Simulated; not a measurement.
Mc, configuration [Rn] 5f14 6d10 7s2 7p3 (a chosen configuration; the ground configuration is not known).

All-electron calculation, scalar-relativistic Kohn-Sham, r2SCAN, spin-polarised, spherical densities, finite nucleus; open shells are filled with parallel spins first (spin-orbit coupling, left out, can overturn this in heavy ions); meta-GGA in the generalised Kohn-Sham scheme; Fermi nuclear charge, rms radius 6.1 fm (estimated from 0.836 A^(1/3) + 0.57 fm). Program: a radial shooting solver on a logarithmic mesh with Libxc functionals.

Energy parts (eV):
| part | energy |
|---|---|
| total | -1372359.18 |
| kinetic | 1862591.43 |
| electron-nucleus | -3698570.27 |
| Hartree | 483148.52 |
| exchange-correlation | -19528.86 |

Orbitals (lengths in bohr, moments of r in powers of bohr):
| orbital | occ. | eigenvalue (eV) | <r> | <r^4> | <r^2> |
|---|---|---|---|---|---|
| 1s up | 1 | -207056.2 | 0.009298 | 5.219e-08 | 0.0001275 |
| 1s down | 1 | -207056.2 | 0.009298 | 5.219e-08 | 0.0001275 |
| 2s up | 1 | -42784.81 | 0.03909 | 6.219e-06 | 0.001846 |
| 2s down | 1 | -42784.80 | 0.03909 | 6.219e-06 | 0.001846 |
| 2p up | 3 | -31479.83 | 0.04012 | 8.056e-06 | 0.001989 |
| 2p down | 3 | -31479.81 | 0.04012 | 8.056e-06 | 0.001989 |
| 3s up | 1 | -11569.65 | 0.1025 | 0.0002231 | 0.01209 |
| 3s down | 1 | -11569.64 | 0.1025 | 0.0002231 | 0.01209 |
| 3p up | 3 | -8560.280 | 0.1131 | 0.0003486 | 0.01490 |
| 3p down | 3 | -8560.269 | 0.1131 | 0.0003486 | 0.01490 |
| 3d up | 5 | -6832.963 | 0.1048 | 0.0002852 | 0.01283 |
| 3d down | 5 | -6832.954 | 0.1048 | 0.0002852 | 0.01283 |
| 4s up | 1 | -3365.221 | 0.2185 | 0.004143 | 0.05394 |
| 4s down | 1 | -3365.201 | 0.2185 | 0.004143 | 0.05394 |
| 4p up | 3 | -2391.502 | 0.2475 | 0.006991 | 0.06960 |
| 4p down | 3 | -2391.484 | 0.2475 | 0.006991 | 0.06960 |
| 4d up | 5 | -1732.558 | 0.2561 | 0.008557 | 0.07531 |
| 4d down | 5 | -1732.538 | 0.2561 | 0.008557 | 0.07531 |
| 4f up | 7 | -1135.745 | 0.2425 | 0.007661 | 0.06768 |
| 4f down | 7 | -1135.726 | 0.2425 | 0.007660 | 0.06768 |
| 5s up | 1 | -901.8481 | 0.4306 | 0.05938 | 0.2073 |
| 5s down | 1 | -901.7905 | 0.4306 | 0.05938 | 0.2073 |
| 5p up | 3 | -577.9659 | 0.5009 | 0.1108 | 0.2813 |
| 5p down | 3 | -577.9241 | 0.5009 | 0.1108 | 0.2813 |
| 5d up | 5 | -334.8490 | 0.5624 | 0.1861 | 0.3577 |
| 5d down | 5 | -334.8007 | 0.5623 | 0.1860 | 0.3577 |
| 5f up | 7 | -113.3562 | 0.6557 | 0.4027 | 0.4975 |
| 5f down | 7 | -113.2862 | 0.6556 | 0.4027 | 0.4974 |
| 6s up | 1 | -178.5060 | 0.8646 | 0.9658 | 0.8324 |
| 6s down | 1 | -178.3651 | 0.8649 | 0.9681 | 0.8332 |
| 6p up | 3 | -87.5093 | 1.080 | 2.446 | 1.304 |
| 6p down | 3 | -87.4757 | 1.080 | 2.437 | 1.304 |
| 6d up | 5 | -22.2407 | 1.481 | 10.50 | 2.518 |
| 6d down | 5 | -21.9562 | 1.456 | 9.339 | 2.419 |
| 7s up | 1 | -19.4748 | 2.095 | 37.22 | 4.947 |
| 7s down | 1 | -17.9773 | 2.015 | 30.83 | 4.555 |
| 7p up | 3 | -5.1372 | 3.201 | 222.8 | 11.70 |

The highest occupied level is 7p up at -5.137 eV. The spin density at the nucleus is -359.1 e/bohr^3 (1s -7.5, 2s 4.7, 3s 3.4, 4s 1.5, 5s 3.4, 6s 9.3, 7s -373.9).

Timing: the run behind this took 0.43 s of wall time on one thread (processor not recorded).
